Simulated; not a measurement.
Reactions of C$_{2}$H$_{5}$PSi, SMILES `C#C[SiH2]P`.

Computed with an electronic-structure code on PBE0-D4/def2-TZVP structures; ΔE is electronic, products minus reactants. CCSD(T)/CBS is the MP2 limit (def2-TZVPP, def2-QZVPP) plus CCSD(T) − MP2 in def2-TZVPP, frozen cores. This one scheme is used for every species, atoms too. DFT in def2-TZVPP. No spin–orbit coupling; open shells (•) take unrestricted orbitals. Spin–orbit coupling would lower the free atoms: a little for C, Si. Each species was taken in one conformer, which may not be the lowest.

```
                                                               reaction  B2PLYP (kcal/mol)  PBE-D4 (kcal/mol)
                            `C#C[SiH2]P` + CH₃NH₂ → `CNP` + `C#C[SiH3]`                9.5               12.6
                               `C#C[SiH2]P` + HCl → `P[SiH2]Cl` + `C#C`              -13.4              -12.7
                                `C#C[SiH2]P` + H₂O → `C#C[SiH2]O` + PH₃              -18.9              -13.1
                    `C#C[SiH2]P` + `[SiH3]S` → `C#C[SiH2]S[SiH3]` + PH₃              -10.2               -9.5
                                `C#C[SiH2]P` + NH₃ → `N[SiH2]P` + `C#C`               -0.8                0.7
                                  `C#C[SiH2]P` → 2 C• + 5 H• + P• + Si•              749.0              768.0
`C#C[SiH2]P` + `[AlH2][N]1C[SiH2]1` → `C#C[SiH2][AlH2]` + `PN1C[SiH2]1`               34.1               31.4
                  `C#C[SiH2]P` + `C[SiH2]O` → `C[SiH2]OP` + `C#C[SiH3]`                6.6               10.6
                    `C#C[SiH2]P` + `N[SiH3]` → `[SiH3]NP` + `C#C[SiH3]`                8.2               11.2
                            `C#C[SiH2]P` + `NCN` → `C#CNCN` + `[SiH3]P`               18.5               15.6
```

Problem. Give the CCSD(T)/CBS values in the same order. (Estimate.)

Solution. Computed: 10.8, -13.6, -16.4, -11.0, -0.7, 755.6, 34.1, 7.8, 9.0, 20.7 kcal/mol.

Largest T1 diagnostic: 0.014, for `C#C[SiH2]P`.

Wall times of runs on species here (2 to 11 atoms): PBE-D4/def2-TZVPP single point (24 runs), 0.25 to 5.5 s each on 2 to 4 threads; CCSD(T)/def2-QZVPP single point (8 runs), 0.95 to 49 s each on 2 to 4 threads, plus one NVIDIA H100 GPU for 2 of the runs; MP2/def2-QZVPP single point (16 runs), 4.9 to 40 s each on 2 to 4 threads; PBE0-D4/def2-TZVP vibrational analysis (21 runs), 0.8 s to 4.1 min each on 2 to 4 threads. They ran on various AMD EPYC, Arm Neoverse and Intel Xeon processors (where recorded). Some hosts and some GPUs were shared, so the times are rough. The program was a development build.
